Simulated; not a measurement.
Consider the redistribution: `C[N](C)[Ga]([N](C)C)[N](C)C` + `CC(C)[O][Sn][Cl]` → `CC(C)[O][Ga]([N](C)C)[N](C)C` + `C[N](C)[Sn][Cl]`.

Isolated molecules relaxed with PBE0-D4/def2-TZVP; ΔE leaves out vibrations. CCSD(T)/CBS is the MP2 limit (def2-TZVPP, def2-QZVPP) plus CCSD(T) − MP2 in def2-TZVPP, frozen cores. DFT in def2-TZVPP. B3LYP here is the variant with VWN-RPA as its local correlation; programs differ in this. Elements past krypton have def2 core potentials. For Ga, Sn outer-core shells are correlated without core-valence functions, which leaves a few kJ/mol of doubt a bond. Scalar relativity is left out up to krypton. Each species was taken in one conformer, which may not be the lowest.

```tsv
level	ΔE (kJ/mol)
B3LYP	-1.8
SCS-MP2/def2-QZVPP	-3.3
MP2/CBS(def2)	-2.2
CCSD/CBS(def2)	-0.2
```

Problem. What does CCSD(T)/CBS give? (An estimate is asked.)

Solution. Computed: -2.2 kJ/mol. The listed levels differ from it by 0.4, -1.1, 0.0, 2.0 kJ/mol.

Largest T1 diagnostic among the species: 0.017.

In def2-TZVPP, CCSD(T) changes the Hartree–Fock value by −7.3 kJ/mol (the triples alone add −2.0 kJ/mol) and MP2 changes it by −7.3 kJ/mol.

CCSD(T)/CBS has its own doubt, a few kJ/mol and more with outer-core shells, so smaller differences from it don't rank the levels.

Wall times of runs on species here: CCSD(T)/def2-TZVPP single point (4 runs), 6.5 s to 11 min each. They ran on 2 to 11 threads of AMD EPYC 7R13 or Arm Neoverse V2 (where recorded), plus one NVIDIA H100 GPU for 3 of the runs. Some shared hosts and GPUs; development build.
